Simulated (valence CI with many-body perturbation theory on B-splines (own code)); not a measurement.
The numbers below are computed, except where a source is named.
# Ladder of approximations for Rn15+

Method: relativistic CI+MBPT: three valence electrons over a frozen Dirac-Fock core [Xe] 4f14, a basis of 9 s, 9 p, 10 d, 8 f, 5 g, 3 h, 1 i functions for each j, with the one-electron correlation potential Σ1 (screened to all orders), the two-electron term Σ2, the three-electron term Σ3, Breit, model QED; selected single and double excitations, second order for the rest (own B-spline code, finite nucleus).

No measured levels were compared; by estimate terms of the open shell hold to 2 to 4 % of their energy, and close levels can change places. The list stops below the first excitations out of the core. Only levels of the ground parity were solved; by the run's estimate the other parity begins above the list, which can be wrong where configurations are misplaced.

Each rung adds one term. CI alone is the Dirac-Coulomb CI over the frozen core; QED comes last and gives the full result, which names the levels. Energies are above (5d3/2^3) J=3/2 on the same rung, in cm⁻¹.

Levels are named by their leading jj configuration (3d3/2^4 stands for four electrons in 3d with j = 3/2), which in mixed levels can hold well under half, so a name can repeat and another be missing. Letters in brackets count levels of one name in rising energy.

```tsv
Level	CI alone
(5d3/2^2 5d5/2) J=5/2 [a]	35435
(5d3/2^2 5d5/2) J=3/2	45634
(5d3/2^2 5d5/2) J=7/2	49536
(5d3/2^2 5d5/2) J=9/2	52786
(5d3/2^2 5d5/2) J=1/2	52556
(5d3/2^2 5d5/2) J=5/2 [b]	79180
(5d3/2 5d5/2^2) J=7/2 [a]	85968
(5d3/2 5d5/2^2) J=9/2	91535
(5d3/2 5d5/2^2) J=3/2 [a]	97434
(5d3/2 5d5/2^2) J=1/2	100914
(5d3/2 5d5/2^2) J=11/2	107244
(5d3/2 5d5/2^2) J=5/2 [a]	109196
(5d3/2 5d5/2^2) J=5/2 [b]	115088
(5d3/2 5d5/2^2) J=7/2 [b]	119939
(5d3/2 5d5/2^2) J=3/2 [b]	137335
(5d5/2^3) J=9/2	139903
```

(1) What do these energies become with core correlation, Breit and QED?

(2) How does the ionisation energy move along the ladder, and which term matters most?

Results:

(1) (5d3/2^2 5d5/2) J=5/2 [a] 36060 (+625); (5d3/2^2 5d5/2) J=3/2 46079 (+446); (5d3/2^2 5d5/2) J=7/2 49471 (-65); (5d3/2^2 5d5/2) J=9/2 51998 (-788); (5d3/2^2 5d5/2) J=1/2 52826 (+269); (5d3/2^2 5d5/2) J=5/2 [b] 79210 (+29); (5d3/2 5d5/2^2) J=7/2 [a] 86772 (+804); (5d3/2 5d5/2^2) J=9/2 91941 (+406); (5d3/2 5d5/2^2) J=3/2 [a] 98897 (+1463); (5d3/2 5d5/2^2) J=1/2 102536 (+1623); (5d3/2 5d5/2^2) J=11/2 106277 (-967); (5d3/2 5d5/2^2) J=5/2 [a] 108483 (-713); (5d3/2 5d5/2^2) J=5/2 [b] 115435 (+347); (5d3/2 5d5/2^2) J=7/2 [b] 119070 (-869); (5d3/2 5d5/2^2) J=3/2 [b] 140030 (+2695); (5d5/2^3) J=9/2 141237 (+1334).

(2) CI alone 315.37, + Σ1 317.42, + Σ2 318.44, + Σ3 318.45, + Breit 318.29, + QED 318.32 eV. The largest step is Σ1, 2.05 eV. NIST lists 317 ± 3 eV (theoretical).

The run behind this needed 1.7 min on one thread of Arm Neoverse V1. The host was shared with other jobs.
